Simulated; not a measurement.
Reactions of C2H7AlTe (`[CH3][AlH][CH2][TeH]`).

Isolated molecules relaxed with PBE0-D4/def2-TZVP; ΔE leaves out vibrations. CCSD(T)/CBS adds triple-zeta CCSD(T) − MP2 to the extrapolated MP2 energy (def2 sets, frozen cores). This one scheme is used for every species, atoms too. No spin–orbit coupling; open shells (•) take unrestricted orbitals. Spin–orbit coupling would lower the free atoms: a little for Al, C; strongly for Te. Elements past krypton have def2 core potentials. For Te outer-core shells are correlated without core-valence functions, so the limit isn't a true one: a few kJ/mol of doubt a bond, and 10 to 20 or more in all where bonds break to atoms. One conformer a species, not always the lowest. Close contacts that the SMILES don't draw, and that count in the energies: Te···Al 2.86 Å in `[CH3][AlH][CH2][TeH]`.

Question: Order these by ΔE at CCSD(T)/CBS, lowest first. (Estimate.)
A. `[CH3][AlH][CH2][TeH]` + H₂S → `SC[TeH]` + `[CH3][AlH2]`
B. `[CH3][AlH][CH2][TeH]` + `O[SiH](O)O` → `O[Si](O)(O)[TeH]` + `[CH3][AlH][CH3]`
C. `[CH3][AlH][CH2][TeH]` + `C#CN` → `NC#C[TeH]` + `[CH3][AlH][CH3]`
D. `[CH3][AlH][CH2][TeH]` → Al• + 2 C• + 7 H• + Te•
E. `[CH3][AlH][CH2][TeH]` + CH₃OH → `CO[CH2][AlH][CH3]` + H₂Te
F. `[CH3][AlH][CH2][TeH]` → `[CH2]` (triplet) + `[CH3][AlH][TeH]`
G. `[CH3][AlH][CH2][TeH]` + `CSCF` → `[CH3][AlH][S]CF` + `CC[TeH]`
H. `[CH3][AlH][CH2][TeH]` + `CO[SiH3]` → `[SiH3]OC[TeH]` + `[CH3][AlH][CH3]`

Answer: G (-0.89 eV), B (-0.60 eV), C (+0.16 eV), H (+0.30 eV), A (+0.94 eV), E (+1.07 eV), F (+3.57 eV), D (+37.12 eV).

Largest T1 diagnostic: 0.018, for Al•.

Wall times of runs on species here (3 to 14 atoms): PBE0-D4/def2-TZVP relaxation (19 runs), 0.6 s to 3.1 min each on 2 to 4 threads, plus one NVIDIA H100 GPU for one of the runs; PBE0-D4/def2-TZVP vibrational analysis (15 runs), 1.5 s to 3.9 min each on 2 to 4 threads. They ran on various AMD EPYC and Arm Neoverse processors (where recorded). Some hosts and some GPUs were shared, so the times are rough. The program was a development build.
